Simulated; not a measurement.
Results of a calculation; reference values are marked as such.
Dispersion coefficients C6 (hartree bohr^6) between ground-configuration atoms and ions, from the Casimir-Polder integral (3/pi) of alpha_A(iw) alpha_B(iw). Code: a radial shooting solver on a logarithmic mesh with Libxc functionals. Model: scalar-relativistic Kohn-Sham, LDA (Slater exchange, Perdew-Wang correlation), spin-polarised, spherical densities, finite nucleus; open shells are filled with parallel spins first (spin-orbit coupling, left out, can overturn this in heavy ions); Fermi nuclear charge, rms radius of each element as measured or else 0.836 A^(1/3) + 0.57 fm. Response by self-consistent Sternheimer equations with the Hartree and adiabatic LDA kernel, the relativistic mass of each level held fixed and spin-orbit coupling left out. For heavy and open-shell atoms this level of theory can miss by tens of per cent.

| C6 | Cu2+ | Tm+ | C+ | P+ | Fm+ | Sn+ | Pm+ | Ar |
|---|---|---|---|---|---|---|---|---|
| Cu2+ | 8.991 |  |  |  |  |  |  |  |
| Tm+ | 48.79 | 431.9 |  |  |  |  |  |  |
| C+ | 10.56 | 73.00 | 14.63 |  |  |  |  |  |
| P+ | 23.01 | 166.2 | 32.75 | 73.68 |  |  |  |  |
| Fm+ | 50.93 | 403.8 | 72.54 | 163.8 | 386.6 |  |  |  |
| Sn+ | 38.06 | 280.1 | 53.57 | 120.5 | 273.9 | 199.0 |  |  |
| Pm+ | 59.83 | 553.8 | 91.16 | 208.0 | 512.4 | 351.7 | 714.2 |  |
| Ar | 23.88 | 154.8 | 32.01 | 71.19 | 156.0 | 116.2 | 192.4 | 70.68 |

Static polarisabilities (bohr^3): Cu2+ ([Ar] 3d9) 3.250, Tm+ ([Xe] 4f13 6s1) 56.15, C+ ([He] 2s2 2p1) 6.099, P+ ([Ne] 3s2 3p2) 14.35, Fm+ ([Rn] 5f12 7s1) 45.16, Sn+ ([Kr] 4d10 5s2 5p1) 25.99, Pm+ ([Xe] 4f5 6s1) 79.23, Ar ([Ar]) 12.03. The combination rule 2 Ca Cb / ((alpha_b/alpha_a) Ca + (alpha_a/alpha_b) Cb) gives 10.67 for C+-Cu2+, against 10.56 from the integral.

Timing: 8 timed runs behind this needed 0.43 to 4.3 s of wall time each (median 1.8 s), on one thread (processor not recorded).
